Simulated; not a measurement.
Reactions of C$_{5}$H$_{2}$BF$_{7}$O$_{3}$ (`O[B-]1(F)OC(C(F)(F)F)=CC(C(F)(F)F)=[O+]1`).

Isolated molecules relaxed with PBE0-D4/def2-TZVP; ΔE leaves out vibrations. CBS: MP2 limit from def2 TZ/QZ plus the TZ coupled-cluster correction, frozen cores. This one scheme is used for every species, atoms too. No spin–orbit coupling; open shells (•) take unrestricted orbitals. Spin–orbit coupling would lower the free atoms: a little for B, C, F, O. One conformer a species, not always the lowest.

Task: Order these by ΔE at CCSD(T)/CBS, lowest first. (Estimate.)
A. `O[B-]1(F)OC(C(F)(F)F)=CC(C(F)(F)F)=[O+]1` + HCl → `O[B-]1(Cl)OC(C(F)(F)F)=CC(C(F)(F)F)=[O+]1` + H–F
B. `O[B-]1(F)OC(C(F)(F)F)=CC(C(F)(F)F)=[O+]1` + H₂O → `O[B-]1(O)OC(C(F)(F)F)=CC(C(F)(F)F)=[O+]1` + H–F
C. `O[B-]1(F)OC(C(F)(F)F)=CC(C(F)(F)F)=[O+]1` → B• + 5 C• + 7 F• + 2 H• + 3 O•
D. `O[B-]1(F)OC(C(F)(F)F)=CC(C(F)(F)F)=[O+]1` + `[OH][Al]([Cl])[Cl]` → `FC(F)(F)C1=CC(C(F)(F)F)=[O+][Al-]([Cl])([Cl])[O]1` + `OB(O)F`
E. `O[B-]1(F)OC(C(F)(F)F)=CC(C(F)(F)F)=[O+]1` + CH₄ → `C[B-]1(F)OC(C(F)(F)F)=CC(C(F)(F)F)=[O+]1` + H₂O
F. `O[B-]1(F)OC(C(F)(F)F)=CC(C(F)(F)F)=[O+]1` + HCl → `F[B-]1(Cl)OC(C(F)(F)F)=CC(C(F)(F)F)=[O+]1` + H₂O

Result: D (-140.8 kJ/mol), F (+25.1 kJ/mol), B (+38.4 kJ/mol), A (+54.8 kJ/mol), E (+102.2 kJ/mol), C (+8431.2 kJ/mol).

Largest T1 diagnostic: 0.015, for `O[B-]1(O)OC(C(F)(F)F)=CC(C(F)(F)F)=[O+]1`.

Wall-clock times of runs on species here (2 to 20 atoms): PBE0-D4/def2-TZVP vibrational analysis (6 runs), 0.8 to 37 s each on 2 to 4 threads; PBE0-D4/def2-TZVP relaxation (12 runs), 0.65 to 83 s each on 2 to 11 threads, plus one NVIDIA H100 GPU for 6 of the runs. They ran on AMD EPYC 7R13 or Arm Neoverse V1 (where recorded). Some hosts were shared, and the program was a development build.
